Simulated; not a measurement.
Computed with an electronic-structure code on PBE0-D4/def2-TZVP structures; ΔE is electronic, products minus reactants. CCSD(T)/CBS adds triple-zeta CCSD(T) − MP2 to the extrapolated MP2 energy (def2 sets, frozen cores). This one scheme is used for every species. DFT in def2-TZVPP. B3LYP here is the variant with VWN-RPA as its local correlation; programs differ in this. Each species was taken in one conformer, which may not be the lowest.

`O[Si](O)(O)Cl` + `CN([SiH2]O)[SiH](F)F` → `O[Si](O)(F)Cl` + `CN([SiH2]O)[SiH](O)F`  (redistribution)

`O[Si](O)(O)Cl`:

Z-matrix (Å, degrees):
```
Si
O 1 1.620
O 1 1.620 2 109.6
O 1 1.620 2 109.6 3 120.3
Cl 1 2.059 2 109.4 3 -119.9
H 2 0.958 1 118.2 3 65.2
H 3 0.958 1 118.2 2 -174.4
H 4 0.958 1 118.2 2 65.4
```

`CN([SiH2]O)[SiH](F)F`:

Z-matrix (Å, degrees):
```
C
N 1 1.472
H 1 1.092 2 110.8
H 1 1.093 2 110.2 3 -118.7
H 1 1.093 2 111.7 3 121.1
Si 2 1.728 1 116.8 3 152.8
Si 2 1.695 1 118.2 3 -31.0
O 6 1.643 2 113.6 1 63.5
H 6 1.484 2 105.9 1 -173.4
H 6 1.479 2 109.1 1 -51.3
F 7 1.589 2 110.0 1 51.8
F 7 1.591 2 111.5 1 -63.3
H 7 1.468 2 111.9 1 174.5
H 8 0.958 6 118.2 2 65.9
```

`O[Si](O)(F)Cl`:

Cartesian coordinates in Å:
```
O 0.548 0.850 -0.908
Si -0.234 -0.018 0.214
O 0.295 -1.539 0.156
F 0.014 0.628 1.640
Cl -2.241 -0.031 -0.051
H 0.414 1.798 -0.941
H 1.204 -1.688 -0.110
```

`CN([SiH2]O)[SiH](O)F`:

```xyz
15

C    -0.305    0.491   -1.791
N    -0.024    0.078   -0.410
Si    1.666    0.129    0.001
O     1.908   -0.415    1.522
Si   -1.309   -0.429    0.569
O    -0.840   -0.212    2.130
F    -2.587    0.470    0.246
H    -0.092   -0.308   -2.508
H    -1.348    0.790   -1.907
H     0.306    1.359   -2.061
H     2.117    1.535   -0.193
H     2.445   -0.741   -0.917
H     1.180   -0.249    2.132
H    -1.781   -1.818    0.384
H    -1.338   -0.679    2.803
```

```tsv
level	ΔE (kcal/mol)	difference from CCSD(T)/CBS
PBE-D4	2.2	0.0
r2SCAN-D4	1.8	-0.4
PBE0-D4	2.0	-0.2
B3LYP-D4	1.9	-0.3
ωB97X-V	2.0	-0.2
B2PLYP	2.3	0.1
r2SCAN	1.9	-0.3
B3LYP	2.5	0.3
MP2/def2-TZVPP	2.2	0.0
SCS-MP2/def2-TZVPP	2.4	0.2
CCSD/def2-TZVPP	2.2	0.0
CCSD(T)/def2-TZVPP	2.1	-0.1
HF/def2-QZVPP	2.9	0.7
MP2/def2-QZVPP	2.2	0.0
SCS-MP2/def2-QZVPP	2.5	0.3
HF/CBS(def2)	3.0	0.8
CCSD(T)/CBS	2.2	0
```

Largest T1 diagnostic among the species: 0.012.

In def2-TZVPP, CCSD(T) changes the Hartree–Fock value by −0.8 kcal/mol (the triples alone add −0.1 kcal/mol) and MP2 changes it by −0.8 kcal/mol.

CCSD(T)/CBS has its own doubt, a few kJ/mol and more with outer-core shells, so smaller differences from it don't rank the levels.

Wall times of runs on species here (7 to 15 atoms): PBE-D4/def2-TZVPP single point (4 runs), 1.6 to 8 s each on 2 to 4 threads, plus one NVIDIA H100 GPU for 2 of the runs; r2SCAN-D4/def2-TZVPP single point (4 runs), 2.8 to 4.8 s each on 2 to 4 threads, plus one NVIDIA H100 GPU for 2 of the runs; wB97X-V/def2-TZVPP single point (4 runs), 4.4 to 10 s each on 2 to 4 threads, plus one NVIDIA H100 GPU for 2 of the runs; MP2/def2-QZVPP single point (3 runs), 6.5 to 13 s each on 2 to 4 threads, plus one NVIDIA H100 GPU for 2 of the runs; CCSD(T)/def2-TZVPP single point (4 runs), 4.9 to 62 s each on 2 to 4 threads, plus one NVIDIA H100 GPU for 3 of the runs; PBE0-D4/def2-TZVP vibrational analysis, 70 s on 4 threads. The processor was AMD EPYC 7R13. The hosts and some GPUs were shared, and the program was a development build.
